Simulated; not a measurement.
Values are calculated unless marked as measured or tabulated.
Species: Cf3+. Configuration: [Rn] 5f7 6f2 (not the ground configuration). Level of theory: scalar-relativistic Kohn-Sham, r2SCAN, spin-polarised, spherical densities, finite nucleus; open shells are filled with parallel spins first (spin-orbit coupling, left out, can overturn this in heavy ions); meta-GGA in the generalised Kohn-Sham scheme; Fermi nuclear charge, rms radius 5.84 fm (estimated from 0.836 A^(1/3) + 0.57 fm) (a radial shooting solver on a logarithmic mesh with Libxc functionals).

Normalised radial functions P(r) = r R(r), r in bohr:

```
   r/bohr * 5f down, o 6d up (the largest magnitude, 1.02, reaches the edge; | marks zero, & curves that meet)
 0.002174                             &
 0.002994                             &
 0.004123                             &
 0.005678                             &
 0.007819                             &
  0.01085                             &
  0.01495                             &
  0.02058                             *o
  0.02835                             * o
  0.03904                             |* o
  0.05376                             |*  o
  0.07404                             |  * o
   0.1028                             |   o  *
   0.1415                             o          *
   0.1949                        o    |              *
   0.2684                      o      |           *
   0.3696                             o *
   0.5091               *             |        o
   0.7067   *                         |        o
   0.9732  *                       o  |
     1.34         *  o                |
    1.846        o         *          |
    2.542             o           *   |
      3.5                      o     *|
    4.859                           o *
    6.691                             &
    9.215                             &
    12.69                             &
```

5f down (empty): eigenvalue -47.116 eV, 1 radial node at r = 0.383 bohr, <r> = 1.06 bohr, 90 % of the charge inside 1.65 bohr. 6d up (empty): eigenvalue -33.457 eV, 3 radial nodes at r = 0.142, 0.372, 0.919 bohr, <r> = 2.05 bohr, 90 % of the charge inside 3.00 bohr.

The run behind this took 0.36 s of wall time on one thread (processor not recorded).
